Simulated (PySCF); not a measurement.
**[RaCl3(NH3)]− at several levels of theory**

Computed with PySCF 2.14.0 (density fitting, no spin-orbit coupling) at the geometry relaxed with PBE0:

```xyz
8
[RaCl3(NH3)]− (singlet)
Ra    0.1255   -0.1255    0.1255
Cl    1.3648    2.2531    1.3648
Cl   -2.2531   -1.3648    1.3648
Cl    1.3648   -1.3648   -2.2531
N    -1.5756    1.5756   -1.5756
H    -2.1812    2.1812   -1.0225
H    -1.0225    2.1812   -2.1812
H    -2.1812    1.0225   -2.1812
```

| level | basis | state | HOMO (eV) | gap (eV) | charge on Ra1 (e) | dipole about the centre of mass (D) | largest force component (eV/Å) |
| --- | --- | --- | --- | --- | --- | --- | --- |
| PBE0 | Ra CRENBL with ECP78, Cl def2-SVP, N def2-SVP, H def2-SVP | singlet | -3.24 | 5.50 | 0.65 | 4.06 | 0.03 |
| PBE0 | Ra CRENBL with ECP78, Cl def2-TZVP, N def2-TZVP, H def2-TZVP | singlet | -3.59 | 5.72 | 1.18 | 3.90 | 0.26 |

Charges are Mulliken's, which hang on the basis. The relaxation used the grid (50, 194), these runs (75, 302) or, all-electron (x2c bases, spin-free X2C Hamiltonian), (99, 590).

Task: A further run in the first row's basis gives HOMO (eV) -6.38, gap (eV) 9.99, charge on Ra1 (e) 0.95, dipole about the centre of mass (D) 4.03, largest force component (eV/Å) 0.52. Which level was it?
A. HF
B. PBE

Result: A. The others give HOMO -1.91 eV (PBE).

In the first row's basis the gap widens with exact exchange: 3.5 eV for PBE (none); 5.5 eV for PBE0 (a fixed share); 10.0 eV for Hartree–Fock (rising or full at long range).

Time and hardware: 4 timed runs behind this (inputs of 8 atoms) took 4.2 to 21 s of wall time each, on 2 threads of Arm Neoverse V1. The hosts were shared with other jobs, which can slow a run.
